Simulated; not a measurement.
Reactions of CHF₃Te (`FC(F)(F)[TeH]`).

Gas-phase electronic energies from the program, PBE0-D4/def2-TZVP geometries. CCSD(T)/CBS is the MP2 limit (def2-TZVPP, def2-QZVPP) plus CCSD(T) − MP2 in def2-TZVPP, frozen cores. This one scheme is used for every species. Functionals use def2-TZVPP. B3LYP here is the variant with VWN-RPA as its local correlation; programs differ in this. def2 core potentials past Kr. For As, Ge, Sn, Te outer-core shells are correlated without core-valence functions, which leaves a few kJ/mol of doubt a bond. Scalar relativity is left out up to krypton. One conformer a species, not always the lowest.

| reaction | r2SCAN-D4 (kcal/mol) | B3LYP-D4 (kcal/mol) | CCSD(T)/CBS(def2) (kcal/mol) |
| --- | --- | --- | --- |
| `FC(F)(F)[TeH]` + `ClC[SiH2][GeH3]` → `ClC[SiH2][TeH]` + `F[C](F)(F)[GeH3]` | -16.0 | -15.9 | -17.3 |
| `FC(F)(F)[TeH]` + `OCF` → `OC(F)[TeH]` + trifluoromethane | -4.6 | -4.4 | -4.9 |
| `FC(F)(F)[TeH]` + `COC([SiH3])=S` → `COC(=S)[TeH]` + `FC(F)(F)[SiH3]` | -5.2 | -5.1 | -5.1 |
| `FC(F)(F)[TeH]` + `[OH][SnH]([F])[F]` → `[F][SnH]([F])[O]C(F)(F)F` + H₂Te | -9.3 | -7.9 | -8.0 |
| `FC(F)(F)[TeH]` + `CC(C)[Te]B(O)O` → `OB(O)[Te]C(F)(F)F` + `CC(C)[TeH]` | -2.1 | -2.5 | -1.8 |
| `FC(F)(F)[TeH]` + `OBOCF` → `OB[TeH]` + `FCOC(F)(F)F` | 11.7 | 15.0 | 12.7 |
| `FC(F)(F)[TeH]` + `N[AsH2]` → `N[AsH][TeH]` + trifluoromethane | -30.9 | -31.7 | -31.4 |
| `FC(F)(F)[TeH]` + silicon tetrachloride → `Cl[Si](Cl)(Cl)[TeH]` + `FC(F)(F)Cl` | 10.8 | 11.5 | 10.9 |
| `FC(F)(F)[TeH]` + `N[SiH](O)O` → `N[Si](O)(O)[TeH]` + trifluoromethane | -30.4 | -30.1 | -31.3 |
| `FC(F)(F)[TeH]` + CH₃SH → `SC[TeH]` + trifluoromethane | -3.8 | -5.0 | -6.9 |

Largest T1 diagnostic: 0.017, for `COC([SiH3])=S`.

Wall-clock times of runs on species here (3 to 16 atoms): PBE0-D4/def2-TZVPP single point (28 runs), 0.25 to 6.5 s each on 2 to 4 threads, plus one NVIDIA H100 GPU for 3 of the runs; PBE0-D4/def2-TZVP vibrational analysis (23 runs), 1.5 s to 3.4 min each on 2 to 4 threads, plus one NVIDIA H100 GPU for one of the runs. They ran on various AMD EPYC, Arm Neoverse and Intel Xeon processors (where recorded). Some hosts and some GPUs were shared, and the program was a development build.
